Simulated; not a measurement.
Exchange energies: the exact (Fock) value of the Kohn-Sham orbitals and density-functional approximations, in hartree. Species: Hs2+ [Rn] 5f14 6d5 7s1; Ra+ [Rn] 7s1; Ca2+ [Ar]; Te+ [Kr] 4d10 5s2 5p3; Zn+ [Ar] 3d10 4s1. Method: non-relativistic Kohn-Sham, r2SCAN, spin-polarised, spherical densities, point nucleus; meta-GGA in the generalised Kohn-Sham scheme; computed with a radial shooting solver on a logarithmic mesh with Libxc functionals. Every spin shell is full or empty, so the densities are truly spherical. Functionals are evaluated on that one density, not self-consistently.

| functional | Hs2+ | Ra+ | Ca2+ | Te+ | Zn+ |
|---|---|---|---|---|---|
| exact | -561.068 | -401.251 | -34.9581 | -168.624 | -69.3789 |
| LDA | -542.34 | -386.41 | -32.348 | -160.51 | -65.417 |
| PBEsol | -552.03 | -394.10 | -33.788 | -164.81 | -67.705 |
| revPBE | -559.48 | -400.01 | -34.876 | -168.09 | -69.445 |
| PW86 | -558.24 | -399.38 | -35.072 | -168.24 | -69.694 |
| AM05 | -543.19 | -387.12 | -32.650 | -161.06 | -65.791 |
| B86b | -560.79 | -401.02 | -34.958 | -168.57 | -69.643 |
| G96 | -563.62 | -402.93 | -34.984 | -169.17 | -69.787 |
| MS2 | -557.13 | -398.39 | -34.950 | -167.59 | -69.306 |
| Tao-Mo | -556.34 | -397.73 | -34.860 | -167.22 | -69.163 |
| MVS | -561.20 | -401.38 | -34.899 | -168.74 | -69.525 |

Run times: 5 timed runs behind this took 0.19 to 0.49 s of wall time each (median 0.31 s), on one thread (processor not recorded).
